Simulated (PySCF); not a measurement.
Several orderings of computed values.

All species are isolated and taken at one optimised geometry, non-relativistic unless stated. Electronic properties by PySCF.

The conformers computed, where there is a choice (atom-mapped SMILES and torsion angles):
- `[F:1][C:2]([F:3])=[C:4]([F:5])[C:6]1=[C:7]([F:8])[CH2:9]1`: C2–C4–C6–C7 180°
- `[CH3:1]/[N:2]=[CH:3]/[CH:4]=[CH:5]\[S:6][CH3:7]`: N2–C3–C4–C5 1°, C4–C5–S6–C7 179°
- `[CH2:1]=[C:2](/[CH:3]=[N:4]\[CH3:5])[S:6][CH3:7]`: C1–C2–C3–N4 -57°, C1–C2–S6–C7 147°
- `[CH3:1][CH2:2][CH2:3][PH:4][CH3:5]`: C1–C2–C3–P4 -59°, C2–C3–P4–C5 -74°
- `[CH3:1][O:2]/[C:3]([F:4])=[C:5](\[F:6])[C:7](=[O:8])[Cl:9]`: C1–O2–C3–F4 0°, C3–C5–C7–O8 0°
- `[CH2:1]=[N:2][CH2:3][C@@H:4]1[CH2:5][C@@H:6]1[SH:7]`: C1–N2–C3–C4 121°, N2–C3–C4–C5 140°, H–S7–C6–C5 -114°
- `[F:1]/[CH:2]=[C:3]1[CH:4]=[C:5]\1[C:6]([F:7])([F:8])[F:9]`: C4–C5–C6–F7 120°
- `[F:1][CH2:2]/[CH:3]=[CH:4]\[CH:5]([Cl:6])[Cl:7]`: F1–C2–C3–C4 174°, C3–C4–C5–Cl6 58°
- `[CH3:1][CH2:2][CH2:3][CH2:4][PH2:5]`: C1–C2–C3–C4 180°, C2–C3–C4–P5 180°, H–P5–C4–C3 -46°, H–P5–C4–C3 46°
- `[CH2:1]=[CH:2][C:3](=[S:4])[N:5]([CH3:6])[CH3:7]`: C1–C2–C3–S4 -26°, C2–C3–N5–C6 172°

Question: Rank by static isotropic polarisability, lowest first (PBE0/def2-SVPD at GFN2-xTB geometries).
A. `C=NC[C@@H]1C[C@@H]1S`
B. `CC1CC1`
C. `CCCPC`
D. `FC(C1=C(C1)F)=C(F)F`
E. `C/N=C/C=C\SC`
F. `C=C(/C=N\C)SC`
G. `CO/C(F)=C(\F)C(=O)Cl`

Answer: B (47.1 au), D (65.0 au), C (76.2 au), G (79.2 au), A (87.5 au), F (90.8 au), E (98.2 au).

Give the two extremes of that set as polarisability volumes in Å³.

`CC1CC1`: 6.99 Å³; `C/N=C/C=C\SC`: 14.56 Å³.

Question: Rank by dipole moment, highest first (PBE0/def2-SVPD at GFN2-xTB geometries).
A. `CC1CC1`
B. `C(/C=N/C)=C/SC`
C. `C(=C(\F)OC)(/F)C(=O)Cl`
D. `F/C=C1C=C\1C(F)(F)F`

Answer: C (5.40 D), D (1.62 D), B (0.71 D), A (0.13 D).

By how much do the two ends of that ranking differ?

By 5.27 D, between `CO/C(F)=C(\F)C(=O)Cl` and `CC1CC1`.

Question: Rank by lowest triplet excitation (Tamm–Dancoff), lowest first (TDA PBE0/def2-SVPD at GFN2-xTB geometries).
A. `CO/C(F)=C(\F)C(=O)Cl`
B. `CSC(=C)/C=N\C`
C. `CC1CC1`
D. `CCCPC`
E. `FC1CC=1C(=C(F)F)F`
F. `FC/C=C\C(Cl)Cl`

Answer: E (2.97 eV), A (3.19 eV), B (3.33 eV), F (3.85 eV), D (5.18 eV), C (7.57 eV).

Question: Rank by smallest rotational constant, highest first (GFN2-xTB).
A. `[C-]#[NH+]`
B. `CC1CC1`
C. `CCCCP`
D. `C=CC(=S)N(C)C`
E. `C/N=C/C=C\SC`
F. `O(/C(=C(\F)C(=O)Cl)F)C`

Answer: A (46.155 GHz), B (5.627 GHz), C (1.254 GHz), D (1.198 GHz), E (1.129 GHz), F (0.631 GHz).

By how much do the two ends of that ranking differ?

By 45.524 GHz, between `[C-]#[NH+]` and `CO/C(F)=C(\F)C(=O)Cl`.

Question: Rank by lowest singlet excitation, highest first (TDDFT PBE0/def2-SVPD at GFN2-xTB geometries).
A. `C=NC[C@@H]1C[C@@H]1S`
B. `CCCPC`
C. `C1C(C1)C`
D. `C=C(/C=N\C)SC`
E. `CO/C(F)=C(\F)C(=O)Cl`
F. `F/C=C1C=C\1C(F)(F)F`

Answer: C (7.72 eV), B (6.03 eV), A (4.86 eV), E (4.67 eV), D (4.20 eV), F (3.73 eV).

By how much do the two ends of that ranking differ?

By 3.99 eV, between `CC1CC1` and `F/C=C1C=C\1C(F)(F)F`.

Question: Rank by electronic spatial extent ⟨r²⟩ about the centre of nuclear charge, lowest first (PBE0/def2-SVPD at GFN2-xTB geometries).
A. `CCCPC`
B. `FC(F)=C(F)C1=C(F)C1`
C. `C=C(/C=N\C)SC`
D. `F/C=C1C=C\1C(F)(F)F`

Answer: A (698 bohr²), C (1035 bohr²), B (1328 bohr²), D (1383 bohr²).

Give the two extremes of that set in Å².

`CCCPC`: 195 Å²; `F/C=C1C=C\1C(F)(F)F`: 387 Å².

Cost: 12 timed runs behind this (inputs of 3 to 16 atoms) took 0.8 to 78 s of wall time each (median 43 s), on one thread of various AMD EPYC and Arm Neoverse processors (where recorded). Some hosts were shared with other jobs, which can slow a run.
